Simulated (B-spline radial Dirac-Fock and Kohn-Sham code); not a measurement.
**Photoemission from Pa at 12000 eV, detector at θ = 45°, φ = 0°**

System: atomic protactinium, configuration 1s2 2s2 2p6 3s2 3p6 3d10 4s2 4p6 4d10 4f14 5s2 5p6 5d10 5f2 6s2 6p6 6d1 7s2. Model: Dirac-Hartree-Slater photoionisation with a Latter tail; cross sections with all multipoles, angular parameters from the dipole term and its interference with E2. Program: a radial finite-basis atomic code. Thresholds are tabulated edges, those marked * orbital energies of the model. For linearly polarised light dσ/dΩ = σ/(4π) [1 + β P₂(cos θ) + (δ + γ cos²θ) sin θ cos φ], with θ from the polarisation vector and φ the angle between the beam and the projection of the electron momentum on the plane normal to the polarisation. The dipole factor is 1 + βP₂ and the non-dipole term is the rest of the bracket. Open shells are filled statistically over j.

| subshell | threshold (eV) | σ (kb) | β | γ | δ | dipole factor | non-dipole term | dσ/dΩ (kb/sr) |
| --- | --- | --- | --- | --- | --- | --- | --- | --- |
| 3s | 5367.0 | 3.81 | 1.85 | 0.06 | -0.007 | 1.461 | +0.016 | 0.448 |
| 3p1/2 | 5001.0 | 5.35 | 1.59 | 0.14 | 0.000 | 1.397 | +0.051 | 0.616 |
| 3p3/2 | 4174.0 | 9.31 | 1.71 | 0.26 | 0.037 | 1.428 | +0.116 | 1.14 |
| 3d3/2 | 3611.0 | 5.71 | 1.32 | 1.28 | 0.169 | 1.330 | +0.571 | 0.864 |
| 3d5/2 | 3442.0 | 7.17 | 1.18 | 1.35 | 0.184 | 1.295 | +0.606 | 1.08 |
| 4s | 1387.0 | 1.13 | 1.86 | -0.16 | -0.007 | 1.465 | -0.062 | 0.126 |
| 4p1/2 | 1224.0 | 1.40 | 1.64 | 0.37 | -0.004 | 1.409 | +0.129 | 0.171 |
| 4p3/2 | 1007.0 | 2.33 | 1.77 | 0.51 | 0.032 | 1.441 | +0.203 | 0.305 |
| 4d3/2 | 743.0 | 1.28 | 1.34 | 1.47 | 0.144 | 1.334 | +0.622 | 0.199 |
| 4d5/2 | 708.0 | 1.60 | 1.15 | 1.48 | 0.171 | 1.288 | +0.644 | 0.246 |
| 4f5/2 | 371.0 | 0.179 | 0.77 | 1.77 | 0.441 | 1.192 | +0.939 | 0.0304 |
| 4f7/2 | 360.0 | 0.213 | 0.73 | 1.74 | 0.461 | 1.182 | +0.943 | 0.0361 |
| 5s | 310.0 | 0.294 | 1.86 | -0.18 | -0.007 | 1.465 | -0.069 | 0.0327 |
| 5p1/2 | 232.0 | 0.334 | 1.64 | 0.43 | -0.004 | 1.410 | +0.149 | 0.0414 |
| 5p3/2 | 187.0 | 0.541 | 1.77 | 0.57 | 0.030 | 1.443 | +0.223 | 0.0718 |
| 5d3/2 | 94.00 | 0.243 | 1.34 | 1.51 | 0.139 | 1.334 | +0.631 | 0.0380 |
| 5d5/2 | 94.00 | 0.301 | 1.14 | 1.50 | 0.168 | 1.286 | +0.650 | 0.0464 |
| 5f5/2 | 6.96* | 0.00236 | 0.76 | 1.77 | 0.437 | 1.190 | +0.934 | 0.000399 |
| 5f7/2 | 6.10* | 0.00274 | 0.72 | 1.74 | 0.458 | 1.180 | +0.937 | 0.000461 |
| 6s | 49.46* | 0.0606 | 1.86 | -0.18 | -0.007 | 1.465 | -0.070 | 0.00673 |
| 6p1/2 | 32.05* | 0.0588 | 1.64 | 0.44 | -0.005 | 1.410 | +0.153 | 0.00731 |
| 6p3/2 | 23.24* | 0.0881 | 1.78 | 0.58 | 0.030 | 1.444 | +0.227 | 0.0117 |
| 6d3/2 | 4.28* | 0.00180 | 1.34 | 1.51 | 0.138 | 1.334 | +0.632 | 0.000282 |
| 6d5/2 | 3.73* | 0.00203 | 1.14 | 1.50 | 0.168 | 1.285 | +0.651 | 0.000312 |
| 7s | 5.43* | 0.00633 | 1.86 | -0.18 | -0.007 | 1.465 | -0.070 | 0.000702 |

Values without a named source are computed, but for edge energies of neutral atoms, which are taken from tables.
